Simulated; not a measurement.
Results at the PBE0-D4/def2-TZVP geometry: size of the dipole moment (B3LYP/def2-TZVPP) 1.06 D; HOMO energy (B3LYP/def2-TZVPP) -7.51 eV; size of the dipole moment (ωB97M-V/def2-TZVPP) 1.03 D.

Problem. Which molecule gave them?
A. `C[N](C)[In]([Cl])[Cl]`
B. `C#[C][In]([CH3])[C]#C`
C. `C[O][InH][Br]`
D. `C[CH2][In]([SH])[N](C)C`

Solution. B. The others give `C[CH2][In]([SH])[N](C)C`: 2.08, -5.73, 2.02; `C[N](C)[In]([Cl])[Cl]`: 2.86, -6.48, 2.72; `C[O][InH][Br]`: 1.30, -7.53, 1.39.

B3LYP here is the variant with VWN-RPA as its local correlation; programs differ in this.

Wall-clock times of runs on species here: PBE0-D4/def2-TZVP vibrational analysis (3 runs), 75 s to 3.2 min each. They ran on 2 to 4 threads of AMD EPYC 7B13 or AMD EPYC 7R13 (where recorded), plus one NVIDIA H100 GPU for one of the runs. Some shared hosts and GPUs; development build.
